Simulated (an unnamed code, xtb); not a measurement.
One start relaxed at several levels (xtb for GFN2-xTB, else the unnamed code in def2-TZVP; the unnamed code runs restricted): C2H10Ge2, drawn as C[CH2][GeH2][GeH3].

```xyz
14

C      0.2185    -1.3153     0.4489
Ge     0.9727    -0.0102    -0.7874
Ge    -0.7125     1.5683    -1.4178
C     -0.2223    -0.6382     1.7383
H      0.9879    -2.0830     0.6754
H     -0.6524    -1.8084    -0.0322
H      2.1491     0.7312    -0.1030
H      1.4870    -0.7422    -2.0528
H     -1.2095     2.3194    -0.1564
H     -0.1175     2.5837    -2.4265
H     -1.8991     0.8168    -2.0731
H     -0.6340    -1.3981     2.4352
H      0.6427    -0.1391     2.2244
H     -1.0105     0.1149     1.5270
```
Charge 0, spin multiplicity 1.

Bonds are judged by distance (1.2 times the sum of covalent radii, 1.32 for bridging hydrogen, 1.5 where pieces are held stiffly; atoms across a flat four-ring of two O, N, S or halogen bridges, and doubly bridged s-block atoms, are not joined).

```csv
level,first stationary point,lowering from it (kcal/mol),final structure,point group,C–C bonds (Å),C–Ge bonds (Å),Ge–Ge bonds (Å),lowest mode (cm⁻¹),"rough cost (core-s, shared machine)"
GFN2-xTB,minimum,0.0,same bonds,C1,1.522,1.984,2.382,42,-
PBE,minimum,0.0,same bonds,C1,1.530,1.985,2.442,47,500
B3LYP (VWN5),minimum,0.0,same bonds,C1,1.530,1.985,2.449,49,1000
```

PBE: Another start of this set ends 8.73 kcal/mol lower at this level ([CH3][GeH]([CH3])[GeH3]; Cs).
B3LYP (VWN5): Another start of this set ends 8.85 kcal/mol lower at this level ([CH3][GeH]([CH3])[GeH3]; Cs).
